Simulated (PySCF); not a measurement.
A species of formula C7H10NOP has this rotational fingerprint, computed with PBE0/pcSseg-1 in PySCF (dipole) on a GFN2-xTB geometry, gas phase:

| Item | Value |
| --- | --- |
| Rotational constants | A = 2184, B = 736.0, C = 581.2 MHz |
| Dipole components | \|μa\| = 4.64 D, \|μb\| = 0.77 D, \|μc\| = 0.32 D |
| Inertial defect | -48.37 u·Å² |
| κ | -0.81 |

Problem. Which candidate fits, each taken in the one conformer that was computed?
A. `[CH3:1][CH2:2][P@H:3](=[O:4])[c:5]1[cH:6][cH:7][n:8][cH:9][cH:10]1` with C1–C2–P3–O4 57°, C2–P3–C5–C6 115°
B. `[CH3:1][C@@H:2]1[CH2:3][P@:4]1(=[NH:5])[c:6]1[cH:7][cH:8][cH:9][o:10]1` with C3–P4–C6–C7 159°
C. `[CH3:1][CH2:2][n:3]1[cH:4][p:5][c:6]([C:7]([CH3:8])=[O:9])[cH:10]1` with C1–C2–N3–C4 88°, P5–C6–C7–C8 3°
D. `[CH:1]#[C:2][P@:3](=[NH:4])([C:5]([CH3:6])=[O:7])[CH:8]1[CH2:9][CH2:10]1` with C2–P3–C5–C6 -161°, C2–P3–C8–C9 -156°

Solution. C. It is CCn1cpc(C(C)=O)c1, an asymmetric top, point group C1. The candidates at the same level (rigid rotor, commonest isotopes):

```json
{"SMILES": "C[C@@H]1C[P@]1(=N)c1ccco1", "A (MHz)": "1907", "B (MHz)": "971.4", "C (MHz)": "726.3", "μa (D)": "0.08", "μb (D)": "2.54", "μc (D)": "0.16", "Δ (u·Å²)": "-89.45", "point group": "C1", "rotor": "asymmetric top"}
{"SMILES": "CC[P@H](=O)c1ccncc1", "A (MHz)": "2189", "B (MHz)": "747.4", "C (MHz)": "697.8", "μa (D)": "0.40", "μb (D)": "3.31", "μc (D)": "0.73", "Δ (u·Å²)": "-182.77", "point group": "C1", "rotor": "near-prolate asymmetric top"}
{"SMILES": "CCn1cpc(C(C)=O)c1", "A (MHz)": "2184", "B (MHz)": "736.0", "C (MHz)": "581.2", "μa (D)": "4.64", "μb (D)": "0.77", "μc (D)": "0.32", "Δ (u·Å²)": "-48.37", "point group": "C1", "rotor": "asymmetric top"}
{"SMILES": "C#C[P@](=N)(C(C)=O)C1CC1", "A (MHz)": "1411", "B (MHz)": "1090", "C (MHz)": "760.3", "μa (D)": "1.23", "μb (D)": "0.44", "μc (D)": "2.07", "Δ (u·Å²)": "-157.02", "point group": "C1", "rotor": "asymmetric top"}
```

`C#C[P@](=N)(C(C)=O)C1CC1` has B 48 % too high; `CC[P@H](=O)c1ccncc1` has C 20 % too high; `C[C@@H]1C[P@]1(=N)c1ccco1` has B 32 % too high. No structure here is proved a minimum.

Cost: 4 timed runs behind this (PBE0/pcSseg-1 NMR shielding; inputs of 20 atoms) needed 50 s to 2.3 min of wall time each, on one thread of Arm Neoverse N1 or Arm Neoverse V2 (where recorded). Some hosts were shared, so the times are rough.
